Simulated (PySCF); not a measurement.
lithium hydride (HLi), singlet, geometry from GFN2-xTB (such geometries of metal compounds can be far from the true shape), atoms displaced at random by about 0.08 Å a coordinate.

PySCF was given this input:
```python
from pyscf import gto, scf

mol = gto.M(
    atom='''
Li   -0.034565    0.157947   -0.493387
H    -0.051750    0.015679    0.963540
''',
    basis='def2-tzvp',
    charge=0,
    spin=0,
    verbose=3,
)

mf = scf.RHF(mol)
mf.kernel()
g = mf.nuc_grad_method()
grad = g.kernel()
```

### Question
Predict the total energy from HF/def2-TZVP, gradient run with PySCF.

### Answer
-7.9823 Eh

### Question
Give the number of basis functions at the level HF/def2-TZVP, gradient.

### Answer
20

### Question
What HOMO-LUMO gap does HF/def2-TZVP, gradient give?

### Answer
8.71 eV

### Question
Estimate the Mulliken (on the basis functions themselves) charges in atom order that HF/def2-TZVP, gradient returns for this input.

### Answer
Li1 0.44, H2 -0.44

### Question
What is the computed dipole moment (HF/def2-TZVP, gradient)?

### Answer
5.78 D
